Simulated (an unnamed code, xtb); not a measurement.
CBF2S−: 5 structures ranked

5 gas-phase structures of CBF2S−, found in a search over its isomers (lower ones may exist). Each was relaxed with GFN2-xTB:

A. `F[B-](F)=C=S`, a singlet
B. the triplet with the links of `F/[C+]=[B-](\F)[S-]`
C. a singlet given by its coordinates
D. `F[B-]1=C(F)S1`, a singlet
E. a singlet given by its coordinates

C (Å):

```xyz
5

C    -1.0683    0.8678    0.7453
B    -0.0685    0.2547   -0.3019
F     0.1045   -1.1051   -0.5339
F     0.5381    0.9602   -1.3350
S     0.4500    0.8642    1.5316
```

Close contacts (Å): C1–B2 1.57, C1–S5 1.71, B2–F3 1.39, B2–F4 1.39, B2–S5 2.00.

E (Å):

```xyz
5

C    -2.3676   -1.5455    1.1907
B    -1.4391   -2.5653    1.4975
F    -3.2367   -1.5078    0.0933
F    -2.6033   -0.3760    1.9230
S    -0.3434   -3.7678    1.8564
```

Close contacts (Å): C1–B2 1.41, C1–F3 1.40, C1–F4 1.40, B2–S5 1.67.

Problem. Which do you expect lowest at r2SCAN-D4/def2-SVPD//GFN2-xTB, and how would the others follow?

Solution. Calculated order at r2SCAN-D4/def2-SVPD//GFN2-xTB: A (0.0), C (9.3), B (44.1), E (45.0), D (52.0) kcal/mol. Less than 1 kcal/mol parts B and E, so the order within that pair means little.

Energies above the lowest of each column, in kcal/mol; the last columns are at r2SCAN-D4/def2-SVPD geometries and were run for some of them only (a dash: not run or not comparable):

```
structure  GFN2-xTB  HF/STO-3G  r2SCAN-D4/def2-SVPD//GFN2-xTB  r2SCAN-D4/def2-SVPD  CCSD(T)/def2-SVPD + ΔMP2/def2-TZVPPD
        A       0.0        0.0                            0.0                  0.0                                   0.0
        C      14.8        1.0                            9.3                  9.3                                   7.7
        B         –       14.4                           44.1                    –                                     –
        E      24.2       24.5                           45.0                    –                                     –
        D      31.2       39.2                           52.0                    –                                     –
```

Every level run on A puts it lowest or level with the lowest. Frequencies (r2SCAN-D4/def2-SVPD) were run for A, C alone. GFN2-xTB has no spin polarisation and isn't compared across spin states. Open shells are spin-unrestricted, some with notable spin contamination. Large T1 diagnostics make some coupled-cluster values less sure. ΔMP2 is the change of the MP2 energy from the smaller to the larger basis.

Over these structures GFN2-xTB departs from r2SCAN-D4/def2-SVPD//GFN2-xTB by 11.8 kcal/mol on average once a common shift is removed. The r2SCAN-D4/def2-SVPD//GFN2-xTB energy: about 1.8 s on a shared host (unnamed code).

Hardware for the timed runs behind this: 2 threads of Arm Neoverse V1. The machines were shared with other jobs. The unnamed code was a development build.
